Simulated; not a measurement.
Ti3+, 19 electrons, occupied as [Ne] 3s1 3p6 3d1 4s1 (not the ground configuration). Calculated with a radial shooting solver on a logarithmic mesh with Libxc functionals: non-relativistic Kohn-Sham, AM05, spin-unpolarised, spherical densities, point nucleus.

X-ray form factor f0, the Fourier transform of the density (f0(0) = 19):

sin(theta)/lambda (1/angstrom),f0 (electrons)
0.05,18.673
0.1,17.796
0.15,16.601
0.2,15.303
0.25,14.034
0.3,12.845
0.4,10.781
0.5,9.191
0.6,8.056
0.8,6.666
1,5.707
1.25,4.605
1.5,3.618
2,2.272

Timing: the calculation behind this needed 0.07 s of wall time on one thread (processor not recorded).
